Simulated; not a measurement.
Bh II, 106 electrons, occupied as [Rn] 5f14 6d4 7s2. Method: Dirac Kohn-Sham, LDA (Slater exchange, Perdew-Wang correlation), spin-unpolarised, spherical densities, point nucleus; open shells fill j = l - 1/2 first; computed with a radial shooting solver on a logarithmic mesh with Libxc functionals.

Spin-orbit splittings of the eigenvalues, e(l+1/2) - e(l-1/2), with zeta = 2 splitting/(2l+1) and mean radii in bohr:

| shell | occ. | splitting (eV) | zeta (eV) | <r> j=l-1/2 | <r> j=l+1/2 |
|---|---|---|---|---|---|
| 2p | 6 | 8411 | 5608 | 0.03452 | 0.04707 |
| 3p | 6 | 2013 | 1342 | 0.1074 | 0.1298 |
| 3d | 10 | 362.0 | 144.8 | 0.1109 | 0.1171 |
| 4p | 6 | 563.1 | 375.4 | 0.2445 | 0.2862 |
| 4d | 10 | 94.78 | 37.91 | 0.2782 | 0.2896 |
| 4f | 14 | 27.33 | 7.808 | 0.2697 | 0.2750 |
| 5p | 6 | 155.7 | 103.8 | 0.5072 | 0.5921 |
| 5d | 10 | 22.42 | 8.970 | 0.6345 | 0.6616 |
| 5f | 14 | 4.090 | 1.169 | 0.8224 | 0.8449 |
| 6p | 6 | 27.92 | 18.61 | 1.146 | 1.401 |
| 6d | 4 | 1.818 | 0.7273 | 1.992 | 2.142 |

The run behind this took 0.31 s of wall time on one thread (processor not recorded).
